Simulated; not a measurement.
Compare A (`CC(C)[NH][Hf]([Cl])([Cl])[Cl]`) with its isomer B (`CC[N](C)[Hf]([Cl])([Cl])[Cl]`).

Program: an electronic-structure code. Geometries: PBE0-D4/def2-TZVP. ΔE: electronic, gas phase. CCSD(T)/CBS is the MP2 limit (def2-TZVPP, def2-QZVPP) plus CCSD(T) − MP2 in def2-TZVPP, frozen cores. Functionals use def2-TZVPP. B3LYP here is the variant with VWN-RPA as its local correlation; programs differ in this. def2 core potentials past Kr. For Hf outer-core shells are correlated without core-valence functions, which leaves a few kJ/mol of doubt a bond. One conformer a species, not always the lowest.

A:

```xyz
16

C     0.967   -0.497   -1.039
C     0.841   -0.010    0.393
C     0.871   -1.167    1.378
N    -0.383    0.770    0.545
Hf   -1.879    1.225   -0.689
Cl   -1.050    2.471   -2.499
Cl   -2.873   -0.751   -1.476
Cl   -3.360    2.475    0.617
H     0.977    0.337   -1.746
H     0.142   -1.170   -1.295
H     1.896   -1.054   -1.175
H     1.696    0.648    0.604
H     1.807   -1.724    1.294
H     0.784   -0.811    2.408
H     0.041   -1.852    1.183
H    -0.479    1.111    1.498
```

B:

Z-matrix (Å, degrees):
```
Hf
Cl 1 2.350
C 1 2.881 2 91.3
Cl 1 2.351 2 109.7 3 -92.7
Cl 1 2.341 2 112.6 3 141.0
N 1 1.983 2 107.0 3 23.0
C 1 3.140 2 117.3 3 41.8
H 3 1.095 1 123.5 2 41.3
H 3 1.097 1 125.9 2 -154.6
H 3 1.098 1 71.7 2 -56.8
C 7 1.520 1 121.1 2 19.2
H 7 1.099 1 122.8 2 -130.3
H 7 1.093 1 80.5 2 126.1
H 11 1.092 7 110.1 1 147.8
H 11 1.092 7 110.7 1 28.1
H 11 1.092 7 111.9 1 -92.7
```

Which is lower in electronic energy at CCSD(T)/CBS, and by how much? (Best estimate.)

The program gave: A, by 39.2 kJ/mol.

Give E(B) − E(A) in kJ/mol with CCSD(T)/def2-TZVPP, B3LYP, ωB97M-V, BLYP-D4, MP2/def2-TZVPP, CCSD(T)/def2-SVP, PBE0-D4. (An estimate is asked.)

Computed: CCSD(T)/def2-TZVPP 36.4, B3LYP 33.8, ωB97M-V 39.7, BLYP-D4 31.9, MP2/def2-TZVPP 36.1, CCSD(T)/def2-SVP 34.7, PBE0-D4 36.1. None reverses the order clearly.

Does the order hold for the free energy at 298.15 K (harmonic terms from PBE0-D4)? (Estimate.)

The calculation gave: Yes: G(B) − G(A) = +37.7 kJ/mol, for one conformer each. Modes under 60 cm⁻¹, often nearly free rotors, make the harmonic entropy too high.

Largest T1 diagnostic: 0.013.

From BLYP to BHLYP (50 % exact exchange), in def2-TZVPP and without D4, E(B) − E(A) moves by +5.4 kJ/mol. At CCSD(T), def2-SVP lies −4.5 kJ/mol from the extrapolated value and def2-TZVPP −2.8 kJ/mol.

Wall-clock times of runs on species here (16 atoms): BLYP-D4/def2-TZVPP single point (2 runs), 6.5 to 10 s each; B97M-V/def2-TZVPP single point (2 runs), 7 to 14 s each; CCSD(T)/def2-SVP single point (2 runs), 7 to 15 s each; wB97M-V/def2-TZVPP single point (2 runs), 12 to 17 s each; CCSD(T)/def2-TZVPP single point (2 runs), 34 to 40 s each; PBE0-D4/def2-TZVP vibrational analysis (2 runs), 3.8 to 4.1 min each. They ran on one NVIDIA H100 GPU, with 4 to 5 threads of AMD EPYC 7R13. The hosts and some GPUs were shared, so the times are rough. The program was a development build.
